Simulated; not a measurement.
Results of a calculation; reference values are marked as such.
All-electron atom: Es in [Rn] 5f10 6d1 7s2 (not the ground configuration). Level of theory: scalar-relativistic Kohn-Sham, PBE, spin-polarised, spherical densities, finite nucleus; open shells are filled with parallel spins first (spin-orbit coupling, left out, can overturn this in heavy ions); Fermi nuclear charge, rms radius 5.85 fm (estimated from 0.836 A^(1/3) + 0.57 fm) (a radial shooting solver on a logarithmic mesh with Libxc functionals).

Unscreened Slater integrals over Kohn-Sham orbitals (cm^-1). They are taken over the spin-up orbitals.

\begin{tabular}{lr}
integral & value \\ \hline
F0(6d,6d) & 64752 \\
F2(6d,6d) & 31855 \\
F4(6d,6d) & 20420 \\
F0(6d,7s) & 58242 \\
G2(6d,7s) & 24323 \\
F0(6d,5f) & 85322 \\
F2(6d,5f) & 22888 \\
F4(6d,5f) & 11314 \\
G1(6d,5f) & 11781 \\
G3(6d,5f) & 8726.7 \\
G5(6d,5f) & 6540.5 \\
F0(6d,6p) & 81568 \\
F2(6d,6p) & 33782 \\
G1(6d,6p) & 34380 \\
G3(6d,6p) & 21226 \\
F0(7s,7s) & 54564 \\
F0(7s,5f) & 69783 \\
G3(7s,5f) & 3346.4 \\
F0(7s,6p) & 67651 \\
G1(7s,6p) & 6472.2 \\
F0(5f,5f) & 182010 \\
F2(5f,5f) & 89912 \\
F4(5f,5f) & 58614 \\
F6(5f,5f) & 43013 \\
F0(5f,6p) & 141280 \\
F2(5f,6p) & 61110 \\
G2(5f,6p) & 39010 \\
G4(5f,6p) & 28856 \\
F0(6p,6p) & 123980 \\
F2(6p,6p) & 67541 \\
\end{tabular}

Derived for the open shells (J is the average intra-shell exchange parameter used in DFT+U). 5f: F4/F2 = 0.652, F6/F2 = 0.478, J = (286 F2 + 195 F4 + 250 F6)/6435 = 7443 cm^-1. 6d: Racah B = F2/49 - 5 F4/441 = 418.6 cm^-1, C = 35 F4/441 = 1621 cm^-1, C/B = 3.87, F4/F2 = 0.641, J = (F2 + F4)/14 = 3734 cm^-1.

Cost: the calculation behind this took 0.48 s (wall time) on one thread (processor not recorded).
